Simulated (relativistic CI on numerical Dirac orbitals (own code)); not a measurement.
**Forbidden transitions in Mt102+**

Calculated at this level of theory: Dirac-Coulomb-Breit CI, KLI orbitals optimised for each configuration, model QED (radiative potential, 1s self-energy scaled to tabulated hydrogen-like ionisation energies), unscaled Slater integrals (own radial code, finite nucleus).

Configurations in the expansion (outside the closed core 1s2): 2s²2p³, 2s2p⁴, 2p⁵, 2s²2p²3s, 2s²2p²3p, 2s²2p²3d, 2p⁴3s, 2p⁴3p, 2s2p³3s, 2p⁴3d, 2s2p³3p, 2s²2p²4s, 2s²2p²4p, 2s2p³3d, 2s²2p3s², 2s²2p²4d. Levels of other configurations are missing.

```csv
λ vac (Å),Lower,Upper,Type,A (s⁻¹),log gf
0.3930,2s²2p³ ²P°3/2 [1],2s2p³3d ²F°7/2 [63],E2,1.23e+14,-1.64
0.3931,2s²2p³ ²P°3/2 [1],2s2p³3d ⁴D°5/2 [61],E2,7.26e+13,-2.00
0.4010,2s²2p³ ²P°3/2 [1],2s²2p²3p ²P°1/2 [48],E2,8.81e+12,-3.37
0.4016,2s²2p³ ²P°3/2 [1],2s²2p²3p ²D°5/2 [47],E2,1.28e+13,-2.73
0.4023,2s²2p³ ²P°3/2 [1],2s²2p²3p ²D°3/2 [45],E2,1.28e+13,-2.91
0.4023,2s²2p³ ²P°3/2 [1],2s²2p²3p ²F°7/2 [44],E2,1.53e+13,-2.53
0.4024,2s²2p³ ²P°3/2 [1],2s²2p²3p ²P°1/2 [43],E2,6.52e+12,-3.50
0.4024,2s²2p³ ²P°3/2 [1],2s²2p²3p ⁴D°5/2 [42],M1,2.76e+12,-3.40
0.4024,2s²2p³ ²P°3/2 [1],2s²2p²3p ⁴D°5/2 [42],E2,2.77e+12,-3.39
0.4313,2s²2p³ ²P°3/2 [1],2s²2p²4p ²P°3/2 [37],E2,6.55e+12,-3.14
0.5643,2s²2p³ ²D°5/2 [3],2s²2p²3d ²G9/2 [62],M2,1.84e+12,-3.06
0.5805,2s²2p³ ⁴S°3/2 [2],2s²2p²3p ²P°1/2 [48],E2,1.10e+13,-2.95
0.5809,2s²2p³ ²D°5/2 [3],2s²2p²3p ²P°1/2 [48],E2,1.94e+13,-2.71
0.5834,2s²2p³ ⁴S°3/2 [2],2s²2p²3p ²P°1/2 [43],E2,8.37e+12,-3.07
0.5835,2s²2p³ ⁴S°3/2 [2],2s²2p²3p ⁴D°5/2 [42],E2,9.55e+12,-2.53
0.5837,2s²2p³ ²D°5/2 [3],2s²2p²3p ²D°3/2 [45],E2,8.21e+12,-2.78
0.5837,2s²2p³ ²D°5/2 [3],2s²2p²3p ²F°7/2 [44],E2,1.08e+13,-2.36
0.5844,2s²2p³ ²P°3/2 [1],2s²2p²3p ²P°3/2 [16],E2,1.51e+13,-2.51
0.5852,2s²2p³ ²P°1/2 [4],2s²2p²3p ²D°5/2 [47],E2,6.03e+12,-2.73
0.5853,2s2p⁴ ⁴P5/2 [5],2s2p³3p ⁴D7/2 [56],E2,1.07e+13,-2.36
0.5853,2s²2p³ ²P°1/2 [4],2s²2p²3p ⁴S°3/2 [46],E2,5.96e+12,-2.91
0.6691,2s²2p³ ²D°5/2 [3],2s²2p²3p ²P°3/2 [28],E2,1.33e+13,-2.45
0.6727,2s²2p³ ⁴S°3/2 [2],2s²2p²3p ²F°5/2 [27],E2,3.44e+12,-2.85
0.6729,2s²2p³ ⁴S°3/2 [2],2s²2p²3p ⁴D°3/2 [26],E2,1.39e+13,-2.42
0.6730,2s²2p³ ⁴S°3/2 [2],2s²2p²3p ⁴P°1/2 [25],E2,7.41e+12,-3.00
0.6732,2s²2p³ ²D°5/2 [3],2s²2p²3p ²F°5/2 [27],E2,1.38e+13,-2.25
0.6744,2s²2p³ ²P°3/2 [1],2s²2p²3p ²P°1/2 [9],E2,2.45e+13,-2.48
0.6772,2s²2p³ ²P°1/2 [4],2s²2p²3p ²F°5/2 [27],E2,4.79e+12,-2.70
1.2720,2s²2p³ ⁴S°3/2 [2],2s²2p³ ²P°3/2 [10],M1,6.98e+12,-2.17
1.2969,2s²2p³ ²P°3/2 [1],2s²2p³ ⁴S°3/2 [2],M1,6.75e+12,-2.17
```

Terms are leading LS components. Brackets give the number of a level in order of energy, since labels repeat. The list gives strong lines, with weight on those to low levels, among the lowest 113 of 331 levels, so that lines to higher ones, which can be the strongest, are missing. Levels whose partners in the same complex of configurations lie outside the list can be far off, and so can their lines. Rates are taken at the computed energies, electric ones in the length gauge.

At this charge energies of transitions that change n are usually good to better than 1 %, and those within a shell (Δn = 0) to a few per cent.

LS names give the leading component of a level, which can be under half, so a name can repeat, a term be missing and a line seem to break the LS rules.

The run behind this took 0.45 s (wall time) on one thread (processor not recorded).
